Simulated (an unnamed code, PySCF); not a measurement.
Reaction 2 R1 + R2 + 3 R3 → 5 P1 + P2, each structure at its B3LYP-D3(BJ)/def2-TZVP stationary point, reached from a drawn start (curvature not checked).
P1: H2 (SMILES [H][H]), charge 0, multiplicity 1.
R1: H2O (SMILES O), charge 0, multiplicity 1.
R2: HCl (SMILES Cl), charge 0, multiplicity 1.
R3: SiH4 (SMILES [SiH4]), charge 0, multiplicity 1.
P2: ClH7O2Si3 (SMILES [SiH3]O[SiH](Cl)O[SiH3]), charge 0, multiplicity 1.

P less R. No zero-point or thermal terms. One arrangement of each flexible species, with no search for the lowest.

Correlated levels freeze the cores. CBS: X⁻³ extrapolation of the correlation energy, Hartree–Fock from the larger set.

The values were computed with the unnamed code with Gaussian orbitals; PySCF for the D3/D4 terms. Each number belongs to the level named beside it.

The comparison value is -421.0 kJ/mol (MP2/CBS(cc-pV(T+d)Z, cc-pV(Q+d)Z) + ΔCCSD(T)/cc-pV(T+d)Z). It is a level with limits of its own, not the exact answer.

### Question
Order these levels by how close they come to the comparison value for the reaction energy, closest first: BLYP-D3(BJ)/def2-TZVPP, SVWN5/def2-TZVPP, HF/cc-pV(D+d)Z, BHLYP/def2-TZVPP, revPBE/def2-TZVPP. Give each level's value less the comparison value.

### Answer
BLYP-D3(BJ)/def2-TZVPP (5.6 kJ/mol), BHLYP/def2-TZVPP (25.9 kJ/mol), SVWN5/def2-TZVPP (42.2 kJ/mol), revPBE/def2-TZVPP (75.8 kJ/mol), HF/cc-pV(D+d)Z (119.0 kJ/mol)
